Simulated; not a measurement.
Cost and result for the atomization energy of CH8Al2SSi, SMILES `C[SiH2][AlH][S][AlH2]` (13 atoms, 12 bonds).

Z-matrix (Å, degrees):
```
C
Si 1 1.883
H 1 1.092 2 110.2
H 1 1.092 2 110.9 3 119.6
H 1 1.091 2 110.8 3 -119.9
Al 2 2.459 1 114.7 3 -177.9
H 2 1.493 1 109.8 3 57.8
H 2 1.496 1 108.6 3 -57.8
S 6 2.195 2 123.2 1 -89.1
H 6 1.587 2 123.3 1 94.2
Al 9 2.176 6 100.6 2 16.1
H 11 1.580 9 117.8 6 -171.4
H 11 1.583 9 119.8 6 11.4
```

The species carries charge 0 and has multiplicity 1. The structure was optimised at the PBE0-D4/def2-TZVP level. It is one conformer, not always the lowest. Program: an electronic-structure code. All runs use 4 threads of an Arm Neoverse V1 on a shared host. Times are those of one run each, without the atoms' runs, and a repeat can differ threefold. Electronic energies, without spin–orbit coupling; frozen cores. CCSD(T)/CBS adds CCSD(T) − MP2 in def2-TZVPP to the MP2 limit, and its time is that of the two runs behind it. T1 = 0.012.

CCSD(T)/CBS is a level of theory with its own doubt, some kJ/mol a heavy atom from the limit and from the frozen cores, so smaller differences don't rank the functionals.

| level | functions | wall time |
| --- | --- | --- |
| PBE0-D4/def2-TZVPP | 311 | 6 s |
| BHLYP-D4/def2-TZVPP | 311 | 6 s |
| CCSD(T)/def2-SVP | 126 | 6 s |
| r2SCAN-D4/def2-TZVPP (with forces) | 311 | 8 s |
| B2PLYP/def2-TZVPP | 311 | 9 s |
| r2SCANh-D4/def2-TZVPP | 311 | 9.5 s |
| PBE-QIDH/def2-TZVPP | 311 | 9.5 s |
| B97M-V/def2-TZVPP | 311 | 14 s |
| ωB97X-V/def2-TZVPP | 311 | 14 s |
| ωB97M-V/def2-TZVPP (with forces) | 311 | 20 s |
| MP2/def2-QZVPP | 577 | 39 s |
| CCSD(T)/def2-TZVPP | 311 | 13 min |
| CCSD(T)/CBS(def2) | – | 14 min |

(1) What atomization energy does each give, and how far from CCSD(T)/CBS? (An estimate is asked.)

Answers

(1) Computed: 
```tsv
level	atomization (kJ/mol)	difference from CCSD(T)/CBS	per bond
PBE0-D4/def2-TZVPP	3981.9	-39.2	-3.3
BHLYP-D4/def2-TZVPP	3952.8	-68.3	-5.7
CCSD(T)/def2-SVP	3774.9	-246.2	-20.5
r2SCAN-D4/def2-TZVPP (with forces)	4029.1	8.0	0.7
B2PLYP/def2-TZVPP	3941.5	-79.6	-6.6
r2SCANh-D4/def2-TZVPP	4016.4	-4.7	-0.4
PBE-QIDH/def2-TZVPP	3976.9	-44.2	-3.7
B97M-V/def2-TZVPP	4081.2	60.1	5.0
ωB97X-V/def2-TZVPP	4043.1	22.0	1.8
ωB97M-V/def2-TZVPP (with forces)	4020.4	-0.7	-0.1
MP2/def2-QZVPP	3980.2	-40.9	-3.4
CCSD(T)/def2-TZVPP	3916.6	-104.5	-8.7
CCSD(T)/CBS(def2)	4021.1	0.0	0.0
```

In def2-TZVPP, CCSD(T) changes the Hartree–Fock value by +855.4 kJ/mol (the triples alone add +45.3 kJ/mol) and MP2 changes it by +857.5 kJ/mol; breaking electron pairs costs correlation energy, which Hartree–Fock lacks. At CCSD(T), def2-SVP lies −246.2 kJ/mol from the extrapolated value and def2-TZVPP −104.5 kJ/mol: correlation converges slowly with the basis, and small sets miss more of it in the bonded molecule than in its fragments. From BLYP to BHLYP (50 % exact exchange), in def2-TZVPP and without D4, the atomization energy moves by +30.9 kJ/mol.
